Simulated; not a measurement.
Reactions of CH7OSbSi, SMILES `OC[SiH2][SbH2]`.

Program: an electronic-structure code. Geometries: PBE0-D4/def2-TZVP. ΔE: electronic, gas phase. CCSD(T)/CBS adds triple-zeta CCSD(T) − MP2 to the extrapolated MP2 energy (def2 sets, frozen cores). This one scheme is used for every species. Elements past krypton have def2 core potentials. For Sb outer-core shells are correlated without core-valence functions, which leaves a few kJ/mol of doubt a bond. Each species was taken in one conformer, which may not be the lowest.

(1) Order these by ΔE at CCSD(T)/CBS, lowest first. (Best estimate.)
A. `OC[SiH2][SbH2]` + `CC(C)N` → `N[SiH2]CO` + `C[CH](C)[SbH2]`
B. `OC[SiH2][SbH2]` + `C=CN=C` → `C=N[SiH2][SbH2]` + `C=CCO`
C. `OC[SiH2][SbH2]` + `COC[SiH2]O` → `OC[SiH2][SiH2]O` + `CO[CH2][SbH2]`
D. `OC[SiH2][SbH2]` + `NBO` → `NB(O)CO` + `[SiH3][SbH2]`
E. `OC[SiH2][SbH2]` + `O[SiH2]N[SiH3]` → `[SiH3][NH][SbH2]` + `OC[SiH2][SiH2]O`
F. `OC[SiH2][SbH2]` + `C[SiH](F)CS` → `SC[SiH2][SbH2]` + `C[SiH](F)CO`

Largest T1 diagnostic: 0.014, for `C=N[SiH2][SbH2]`.

## Answers

(1) B (-13.9 kcal/mol), A (-11.6 kcal/mol), D (-1.0 kcal/mol), F (+1.3 kcal/mol), C (+15.5 kcal/mol), E (+32.9 kcal/mol).

Wall-clock times of runs on species here (7 to 13 atoms): PBE0-D4/def2-TZVP relaxation (18 runs), 11 to 47 s each; PBE0-D4/def2-TZVP vibrational analysis (11 runs), 60 s to 3.7 min each. They ran on 2 to 4 threads of Arm Neoverse V1 or Arm Neoverse V2 (where recorded). Some hosts were shared, so the times are rough. The program was a development build.
